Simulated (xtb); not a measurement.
xtb input (GFN-FF):

```bash
xtb mol.xyz --gfnff --opt tight --chrg 0 --uhf 2
```
mol.xyz:
```
3

Mo     0.15350287    -0.12639144     0.15665129
O      0.68955352     0.55478088    -1.30182440
O     -1.49544359     0.10877417     0.47940514
```

End of the output:

```
         :::::::::::::::::::::::::::::::::::::::::::::::::::::
         ::                     SUMMARY                     ::
         :::::::::::::::::::::::::::::::::::::::::::::::::::::
         :: total energy              -0.456007961595 Eh    ::
         :: gradient norm              0.000057374683 Eh/a0 ::
         ::.................................................::
         :: bond energy               -0.238066458353 Eh    ::
         :: angle energy               0.001713490890 Eh    ::
         :: torsion energy             0.000000000000 Eh    ::
         :: repulsion energy           0.016788401174 Eh    ::
         :: electrostat energy        -0.235567434140 Eh    ::
         :: dispersion energy         -0.000875961166 Eh    ::
         :: HB energy                  0.000000000000 Eh    ::
         :: XB energy                  0.000000000000 Eh    ::
         :: bonded atm energy          0.000000000000 Eh    ::
         :: external energy            0.000000000000 Eh    ::
         :: add. restraining           0.000000000000 Eh    ::
         :: total charge              -0.000000000000 e     ::
         :::::::::::::::::::::::::::::::::::::::::::::::::::::

           -------------------------------------------------
          |                Property Printout                |
           -------------------------------------------------

molecular dipole:
                 x           y           z       tot (Debye)
 q only:        0.287      -0.236       0.293       1.202
           -------------------------------------------------
          |                Geometry Summary                 |
           -------------------------------------------------

      molecular mass/u    :      127.9585984
   center of mass at/Å    :       -0.1442681       0.1187877      -0.1472271
  moments of inertia/u·Å² :        0.2014433E+01   0.8729635E+02   0.8931078E+02
rotational constants/cm⁻¹ :        0.8368424E+01   0.1931081E+00   0.1887525E+00

 * 2 selected distances

     #   Z          #   Z                                           value/Å
     1  42 Mo       2   8 O                                       1.6769192 (max)
     1  42 Mo       3   8 O                                       1.6769192 (min)

 * 1 distinct bonds (by element types)

   Z      Z             #   av. dist./Å        max./Å        min./Å
   8 O   42 Mo          2     1.6769192     1.6769192     1.6769192

optimized geometry written to: xtbopt.xyz

           -------------------------------------------------
          | TOTAL ENERGY               -0.456007961595 Eh   |
          | GRADIENT NORM               0.000057374683 Eh/α |
           -------------------------------------------------
########################################################################
[WARNING] Runtime exception occurred
-1- gfnff_setup: Could not read topology file.
########################################################################

------------------------------------------------------------------------
------------------------------------------------------------------------
 total:
 SCF:
 ANC optimizer:
Note: The following floating-point exceptions are signalling: IEEE_UNDERFLOW_FLAG IEEE_DENORMAL
normal termination of xtb
```
